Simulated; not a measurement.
Results of a calculation; reference values are marked as such.
Species: Rn18+. Configuration: [Xe] 4f14. Code: a radial shooting solver on a logarithmic mesh with Libxc functionals. Model: scalar-relativistic Kohn-Sham, PBE, spin-polarised, spherical densities, finite nucleus; Fermi nuclear charge, rms radius 5.6915 fm.

Unscreened Slater integrals over Kohn-Sham orbitals (cm^-1). They are taken over the spin-up orbitals.

F0(5p,5p): 245880
F2(5p,5p): 133570
F0(5p,5s): 256460
G1(5p,5s): 172760
F0(5p,4f): 299980
F2(5p,4f): 97849
G2(5p,4f): 32201
G4(5p,4f): 29273
F0(5p,4d): 300620
F2(5p,4d): 97872
G1(5p,4d): 27497
G3(5p,4d): 27862
F0(5s,5s): 269300
F0(5s,4f): 322810
G3(5s,4f): 39725
F0(5s,4d): 323600
G2(5s,4d): 37010
F0(4f,4f): 499830
F2(4f,4f): 255860
F4(4f,4f): 164720
F6(4f,4f): 119790
F0(4f,4d): 495990
F2(4f,4d): 246910
F4(4f,4d): 160040
G1(4f,4d): 274770
G3(4f,4d): 181160
G5(4f,4d): 130610
F0(4d,4d): 498390
F2(4d,4d): 254220
F4(4d,4d): 171390

The run behind this took 0.24 s on one thread (processor not recorded).
